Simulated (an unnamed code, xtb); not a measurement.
Final energies of HfCl4, multiplicity 1 in kcal/mol relative to the start "seesaw", each level at its own relaxed geometry (xtb for GFN2-xTB, else the unnamed code in def2-TZVP with def2 ECPs; the unnamed code runs restricted). Saddle points were followed down their imaginary modes. A star marks a level that ends at another structure (bonds, symmetry or shape) than PBE0. An optimiser finds the nearest stationary point, so a lower structure may exist.

The structure taken as zero, at PBE0/def2-TZVP with def2 ECPs:

```xyz
5

Hf     0.0000     0.0000     0.0000
Cl    -0.6695    -1.1596     1.8938
Cl    -0.6695    -1.1596    -1.8938
Cl     2.3097     0.2126     0.0000
Cl    -0.9706     2.1065     0.0000
```
Charge 0, spin multiplicity 1.

| start | ends at PBE0 as | GFN2-xTB | PBE | PBE0 |
|---|---|---|---|---|
| square planar | same bonds, tetrahedral (Td); against the zero: nearly the same geometry | 1.5* | 0.0 | 0.0 |
| seesaw | same bonds, tetrahedral (Td) | 0.0 | 0.0 | 0.0 |

* square planar, GFN2-xTB: same bonds, square planar (D4h); against PBE0: sorted bond angles differing by up to 71°.

Spin–orbit coupling is left out, which matters for heavy atoms.
